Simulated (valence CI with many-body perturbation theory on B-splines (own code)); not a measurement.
## E1 transitions of No XCVII

Calculated by configuration interaction combined with many-body perturbation theory (CI+MBPT): four valence electrons over a frozen Dirac-Fock core [He], a basis of 11 s, 11 p, 9 d, 7 f, 5 g, 2 h, 1 i functions for each j, with the one-electron correlation potential Σ1 (screened to all orders), the two-electron term Σ2, the three-electron term Σ3, Breit, model QED; selected single and double excitations, second order for the rest (own B-spline code, finite nucleus).

The last digits are not significant, and no measured levels were compared; by estimate large intervals hold to a few tenths of a per cent, small ones and those within an open d or f shell to about a per cent. Among the levels kept, up to 330 cm⁻¹ of a level comes from second order outside the variational space, and about a tenth of that is noise between levels of different J, which matters for small intervals.

Lines 51 to 100 of 300 in falling wavelength, among levels below 260710 × 10³ cm⁻¹, chosen from the strongest by gf and those to the six lowest levels. Wavelengths and rates use the calculated energies. Electric multipoles are in the length gauge, E1 and E2 with the static RPA response of the core. Weak lines are less certain than strong ones. Lines between different terms over intervals too small for the method are left out, as are lines whose strength nearly cancels. The highest levels of a list are the least certain.

Levels are named by their leading jj configuration (3d3/2^4 stands for four electrons in 3d with j = 3/2), which in mixed levels can hold well under half, so a name can repeat and another be missing. Letters in brackets count levels of one name in rising energy.

| λ vac (Å) | Upper | Lower | A (s⁻¹) | log gf | Branch % |
| --- | --- | --- | --- | --- | --- |
| 5.749 | (2s^2 2p3/2 3p3/2) J=1 | (2s^2 2p3/2 3s) J=2 | 7.90e+12 | -0.93 | 9.0 |
| 5.707 | (2s^2 2p1/2 3p3/2) J=2 | (2s^2 2p1/2 3s) J=1 | 4.77e+13 | 0.07 | 67.8 |
| 5.703 | (2s 2p1/2^2 3p3/2) J=2 | (2s 2p1/2^2 3s) J=1 | 4.57e+13 | 0.05 | 12.5 |
| 5.700 | (2s^2 2p1/2 3p3/2) J=1 | (2s^2 2p1/2 3s) J=1 | 1.63e+13 | -0.62 | 26.5 |
| 5.693 | (2s^2 2p1/2 3p3/2) J=1 | (2s^2 2p1/2 3s) J=0 | 3.23e+13 | -0.33 | 52.6 |
| 5.662 | (2s 2p1/2^2 3p3/2) J=1 | (2s 2p1/2^2 3s) J=1 | 1.67e+13 | -0.62 | 1.2 |
| 5.526 | (2s^2 2p1/2 3d5/2) J=2 | (2s 2p1/2^2 3s) J=1 | 2.42e+12 | -1.26 | 0.0 |
| 2.192 | (2s 2p1/2^2 4s) J=1 | (2s^2 2p1/2 3d5/2) J=2 | 1.31e+13 | -1.55 | 1.5 |
| 2.190 | (2s^2 2p1/2 4p1/2) J=1 | (2s^2 2p1/2 3d3/2) J=1 | 2.21e+13 | -1.32 | 4.2 |
| 2.182 | (2s 2p1/2^2 4p1/2) J=1 | (2s 2p1/2^2 3d3/2) J=2 | 1.04e+14 | -0.65 | 7.1 |
| 2.181 | (2s 2p1/2^2 4p1/2) J=0 | (2s 2p1/2^2 3d3/2) J=1 | 1.27e+14 | -1.04 | 23.6 |
| 2.180 | (2s 2p1/2^2 4p1/2) J=1 | (2s 2p1/2^2 3d3/2) J=1 | 2.15e+13 | -1.34 | 1.5 |
| 2.179 | (2s^2 2p1/2 4p1/2) J=0 | (2s^2 2p1/2 3d3/2) J=1 | 1.24e+14 | -1.06 | 24.0 |
| 2.179 | (2s^2 2p1/2 4p1/2) J=1 | (2s^2 2p1/2 3d3/2) J=2 | 1.06e+14 | -0.64 | 20.2 |
| 2.171 | (2s 2p1/2^2 4s) J=1 | (2s 2p1/2^2 3p3/2) J=1 | 5.73e+13 | -0.92 | 6.7 |
| 2.165 | (2s 2p1/2^2 4s) J=1 | (2s 2p1/2^2 3p3/2) J=2 | 2.72e+14 | -0.24 | 31.7 |
| 2.165 | (2s^2 2p1/2 4s) J=0 | (2s^2 2p1/2 3p3/2) J=1 | 3.46e+14 | -0.61 | 42.4 |
| 2.164 | (2s^2 2p1/2 4s) J=1 | (2s^2 2p1/2 3p3/2) J=1 | 5.70e+13 | -0.92 | 6.3 |
| 2.164 | (2s 2p1/2^2 4s) J=0 | (2s 2p1/2^2 3p3/2) J=1 | 3.45e+14 | -0.62 | 39.2 |
| 2.164 | (2s^2 2p1/2 4s) J=1 | (2s^2 2p1/2 3p3/2) J=2 | 2.88e+14 | -0.22 | 31.8 |
| 2.045 | (2s^2 2p1/2 4p3/2) J=1 | (2s^2 2p1/2 3d5/2) J=2 | 5.02e+13 | -1.02 | 26.9 |
| 2.044 | (2s^2 2p1/2 4p3/2) J=2 | (2s^2 2p1/2 3d5/2) J=3 | 4.76e+13 | -0.83 | 25.1 |
| 2.010 | (2s^2 2p3/2^2) J=2 | (2s 2p1/2^2 2p3/2) J=1 | 1.33e+12 | -2.40 | 24.6 |
| 1.977 | (2s^2 2p3/2^2) J=0 | (2s 2p1/2^2 2p3/2) J=1 | 2.86e+12 | -2.78 | 51.0 |
| 1.965 | (2s^2 2p3/2^2) J=2 | (2s 2p1/2^2 2p3/2) J=2 | 1.41e+12 | -2.39 | 26.2 |
| 1.862 | (2s^2 2p1/2 4d3/2) J=2 | (2s^2 2p1/2 3p3/2) J=1 | 1.12e+13 | -1.54 | 1.4 |
| 1.861 | (2s^2 2p1/2 4d3/2) J=2 | (2s^2 2p1/2 3p3/2) J=2 | 9.97e+13 | -0.59 | 12.1 |
| 1.859 | (2s^2 2p1/2 4d3/2) J=1 | (2s^2 2p1/2 3p3/2) J=1 | 9.20e+13 | -0.85 | 2.4 |
| 1.858 | (2s^2 2p1/2 4d3/2) J=1 | (2s^2 2p1/2 3p3/2) J=2 | 1.81e+13 | -1.55 | 0.5 |
| 1.717 | (2s 2p1/2 2p3/2^2) J=2 [a] | (2s^2 2p1/2 2p3/2) J=2 | 1.38e+12 | -2.51 | 1.4 |
| 1.714 | (2s 2p1/2 2p3/2^2) J=2 [a] | (2s^2 2p1/2 2p3/2) J=1 | 9.56e+13 | -0.68 | 96.2 |
| 1.707 | (2s 2p1/2 2p3/2 3s) J=1 [a] | (2s^2 2p1/2 3s) J=0 | 2.74e+13 | -1.44 | 1.6 |
| 1.707 | (2s 2p1/2 2p3/2^2) J=3 | (2s^2 2p1/2 2p3/2) J=2 | 9.30e+13 | -0.55 | 99.5 |
| 1.699 | (2s 2p1/2 2p3/2 3s) J=2 [b] | (2s^2 2p1/2 3s) J=1 | 2.61e+13 | -1.25 | 1.5 |
| 1.692 | (2p1/2^2 2p3/2^2) J=2 | (2s 2p1/2^2 2p3/2) J=1 | 2.83e+14 | -0.22 | 48.6 |
| 1.690 | (2s 2p3/2^3) J=2 | (2s^2 2p3/2^2) J=2 | 2.92e+14 | -0.20 | 98.1 |
| 1.690 | (2p1/2 2p3/2^3) J=1 | (2s 2p1/2 2p3/2^2) J=1 [b] | 1.02e+14 | -0.88 | 11.4 |
| 1.688 | (2s 2p1/2 2p3/2 3p1/2) J=2 [b] | (2s^2 2p1/2 3p1/2) J=1 | 1.99e+13 | -1.37 | 1.1 |
| 1.688 | (2p1/2 2p3/2^3) J=1 | (2s 2p1/2 2p3/2^2) J=2 [b] | 8.06e+13 | -0.99 | 9.0 |
| 1.688 | (2p1/2 2p3/2^3) J=1 | (2s 2p1/2 2p3/2^2) J=1 [a] | 4.33e+14 | -0.26 | 48.4 |
| 1.687 | (2p1/2 2p3/2^3) J=2 | (2s 2p1/2 2p3/2^2) J=1 [b] | 1.13e+14 | -0.62 | 12.8 |
| 1.685 | (2p1/2 2p3/2^3) J=2 | (2s 2p1/2 2p3/2^2) J=2 [b] | 5.37e+14 | 0.06 | 60.7 |
| 1.685 | (2p1/2^2 2p3/2 3s) J=1 | (2s 2p1/2^2 3s) J=0 | 2.05e+14 | -0.58 | 11.2 |
| 1.685 | (2p1/2 2p3/2^3) J=2 | (2s 2p1/2 2p3/2^2) J=1 [a] | 8.41e+13 | -0.75 | 9.5 |
| 1.682 | (2s 2p3/2^3) J=1 | (2s^2 2p3/2^2) J=0 | 1.92e+14 | -0.61 | 26.9 |
| 1.681 | (2p3/2^4) J=0 | (2s 2p3/2^3) J=1 | 1.18e+15 | -0.30 | 99.4 |
| 1.680 | (2p1/2 2p3/2^3) J=1 | (2s 2p1/2 2p3/2^2) J=0 | 9.68e+13 | -0.91 | 10.8 |
| 1.678 | (2s 2p1/2 2p3/2 3p1/2) J=1 [b] | (2s^2 2p1/2 3p1/2) J=1 | 4.09e+14 | -0.29 | 16.1 |
| 1.678 | (2s 2p1/2 2p3/2 3p1/2) J=2 [c] | (2s^2 2p1/2 3p1/2) J=1 | 3.72e+14 | -0.11 | 23.3 |
| 1.678 | (2s 2p1/2 2p3/2 3p1/2) J=0 | (2s^2 2p1/2 3p1/2) J=1 | 4.19e+14 | -0.75 | 15.1 |

Task: How does gf follow from A for the line at 1.692 Å?

Result: gf = 1.4992 × (2J+1)_upper × A / σ², with σ = 59086172 cm⁻¹ and 2J+1 = 5: gf = 0.607.

Time and hardware: the calculation behind this took 3 min of wall time on one thread of Arm Neoverse V1. The host was shared, so the time is rough.
